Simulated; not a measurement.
def2 core potentials replace the inner electrons of Sn.

B3LYP has the VWN-RPA correlation part, as in Gaussian. 

# adamantane-like cage (HSn)3(tert-butylSn)O6 (charge 0, multiplicity 1)

Calculation: B3LYP-D3(BJ)/def2-SVP.

- HOMO = -7.43 eV
- dipole moment = 2.26 D
- LUMO = -1.94 eV
- HOMO–LUMO gap = 5.49 eV
- total energy = -1468.2171 Ha
- cost = very roughly 3 core-minutes

Bonded distances (Å): Sn1–O5 2.006, Sn1–O6 2.006, Sn1–O7 2.006, Sn1–C14 2.181, Sn2–O5 1.990, Sn2–O9 1.995, Sn2–O10 1.995, Sn2–H11 1.701, Sn3–O6 1.990, Sn3–O8 1.995, Sn3–O10 1.995, Sn3–H12 1.701, Sn4–O7 1.990, Sn4–O8 1.995, Sn4–O9 1.995, Sn4–H13 1.701, C14–C15 1.531, C14–C16 1.531, C14–C17 1.531, C15–H18 1.106, C15–H19 1.101, C15–H20 1.101, C16–H21 1.101, C16–H22 1.101, C16–H23 1.106, C17–H24 1.101, C17–H25 1.101, C17–H26 1.106. Angles (°): O5–Sn1–O6 104.1, O5–Sn1–O7 104.1, O5–Sn1–C14 114.4, O6–Sn1–O7 104.1, O6–Sn1–C14 114.5, O7–Sn1–C14 114.4, O5–Sn2–O9 104.8, O5–Sn2–O10 104.9, O5–Sn2–H11 114.4, O9–Sn2–O10 104.6, O9–Sn2–H11 113.5, O10–Sn2–H11 113.6, O6–Sn3–O8 104.8, O6–Sn3–O10 104.9, O6–Sn3–H12 114.4, O8–Sn3–O10 104.6, O8–Sn3–H12 113.5, O10–Sn3–H12 113.6, O7–Sn4–O8 104.9, O7–Sn4–O9 104.9, O7–Sn4–H13 114.4, O8–Sn4–O9 104.6, O8–Sn4–H13 113.5, O9–Sn4–H13 113.6, Sn1–O5–Sn2 118.8, Sn1–O6–Sn3 118.8, Sn1–O7–Sn4 118.8, Sn3–O8–Sn4 118.2, Sn2–O9–Sn4 118.2, Sn2–O10–Sn3 118.2, Sn1–C14–C15 107.2, Sn1–C14–C16 107.2, Sn1–C14–C17 107.2, C15–C14–C16 111.7, C15–C14–C17 111.7, C16–C14–C17 111.7, C14–C15–H18 109.3, C14–C15–H19 111.9, C14–C15–H20 111.9, H18–C15–H19 107.7, H18–C15–H20 107.7, H19–C15–H20 108.2, C14–C16–H21 111.9, C14–C16–H22 111.9, C14–C16–H23 109.3, H21–C16–H22 108.2, H21–C16–H23 107.7, H22–C16–H23 107.7, C14–C17–H24 111.9, C14–C17–H25 111.9, C14–C17–H26 109.3, H24–C17–H25 108.2, H24–C17–H26 107.7, H25–C17–H26 107.7.
Charge 0, spin multiplicity 1.
